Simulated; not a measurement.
All-electron atom: Np3+ in [Hg] 5f5 6p5 (not the ground configuration). All-electron calculation, non-relativistic Kohn-Sham, PBE, spin-polarised, spherical densities, point nucleus; open shells are filled with parallel spins first (spin-orbit coupling, left out, can overturn this in heavy ions); relativity is left out, which matters for an element this heavy. Program: a radial shooting solver on a logarithmic mesh with Libxc functionals.

Normalised radial functions P(r) = r R(r), r in bohr:

r	6s up	6s down
0.001758	0.0490	0.0481
0.002364	0.0621	0.0609
0.003178	0.0769	0.0754
0.004239	0.0919	0.0901
0.005699	0.1053	0.1032
0.007662	0.1124	0.1102
0.0103	0.1066	0.1045
0.01385	0.0797	0.0781
0.01862	0.0251	0.0246
0.02503	-0.0551	-0.0540
0.03366	-0.1396	-0.1369
0.04525	-0.1815	-0.1779
0.06084	-0.1230	-0.1205
0.0818	0.0482	0.0473
0.11	0.2270	0.2225
0.1467	0.2165	0.2121
0.1972	-0.0634	-0.0623
0.2651	-0.3423	-0.3356
0.3565	-0.1980	-0.1936
0.4793	0.3043	0.2990
0.6444	0.5062	0.4948
0.8663	0.0136	0.0098
1.165	-0.6971	-0.6863
1.566	-0.9453	-0.9364
2.105	-0.6625	-0.6720
2.831	-0.2682	-0.2839
3.806	-0.0602	-0.0677
5.117	-0.0064	-0.0078

6s up: eigenvalue -58.864 eV, 5 radial nodes at r = 0.0206, 0.0762, 0.187, 0.404, 0.871 bohr, <r> = 1.65 bohr, 90 % of the charge inside 2.33 bohr. 6s down: eigenvalue -55.809 eV, 5 radial nodes at r = 0.0206, 0.0762, 0.187, 0.403, 0.870 bohr, <r> = 1.67 bohr, 90 % of the charge inside 2.37 bohr.

Run time: the calculation behind this took 0.29 s of wall time on one thread (processor not recorded).
